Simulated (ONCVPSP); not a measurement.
# Pseudopotential generation for Cm (Z = 96): ONCV, PBE, non-relativistic.

* Element: curium (Cm)
* Generator: ONCVPSP 4.0.1
* Type: optimised norm-conserving Vanderbilt (ONCV)
* Functional: PBE
* Relativity: non-relativistic
* Frozen core: [Xe] 4f14 5d10
* Valence charge: 18
* Reference configuration: 5f7 6s2 6p6 6d1 7s1 (charge +1)
* Partial waves: 6s+7s: rc 2.70 bohr, ncon 4, nbas 8, qcut 5.4 1/bohr, 2 projectors; 6p: rc 2.60 bohr, ncon 4, nbas 8, qcut 4.9 1/bohr, 1 projector; 6d: rc 3.00 bohr, ncon 4, nbas 9, qcut 5.6 1/bohr, 2 projectors, debl 1.8 Ha; 5f: rc 1.10 bohr, ncon 5, nbas 8, qcut 9.7 1/bohr, 2 projectors, debl 2.6 Ha
* Local potential: polynomial inside 0.90 bohr (lpopt 5, dvloc0 2 Ha)
* Core correction: Teter function, parameters optimised by the program

All-electron outer shells of the reference configuration (PBE, non-relativistic, ld1.x):

| shell | level (eV) | outermost node (bohr) | outermost maximum (bohr) |
| --- | --- | --- | --- |
| 5d | -132.39 | 0.40 | 0.73 |
| 6s | -45.32 | 0.83 | 1.43 |
| 6p | -30.03 | 0.86 | 1.57 |
| 5f | -20.62 | 0.39 | 0.87 |
| 6d | -9.10 | 0.98 | 2.09 |
| 7s | -8.15 | 1.88 | 3.66 |

Problem. Does the generator finish with these settings?

Solution. Yes, a potential is produced and its reference levels are reproduced.

Problem. Estimate the cutoffs (Ha) at which the residual kinetic energy of the hardest occupied pseudo-wave falls to 1 and 0.1 mHa per electron.

Solution. 191 Ha and 217 Ha.

Problem. Does the potential have ghost states?

Solution. Ghosts flagged at negative energy: s at -549.0 eV, p at -285.1 eV, d at -35.1 eV; GHOST(+) flagged for s at 23.1 eV. A true bound ghost makes a file unfit for plane-wave use.

Problem. Which valence shell sets the plane-wave cutoff?

Solution. 5f: 191 Ha for 1 mHa per electron, against 9 Ha for 6s.

Problem. Tests: 5f7 6s2 6p6 6d1 7s2; 5f7 6s2 6p6 6d1 7s0; 5f7 6s2 6p6 6d0 7s0; 5f7 6s2 6p6 6d0 7s2. Which has the largest error in its energy relative to the reference configuration, and how large is it?

Solution. 5f7 6s2 6p6 6d0 7s2, with -10 meV (all-electron minus pseudo) on +1.29 eV.

Cost: the ONCVPSP run behind this took 15 s of wall time on one thread (processor not recorded).
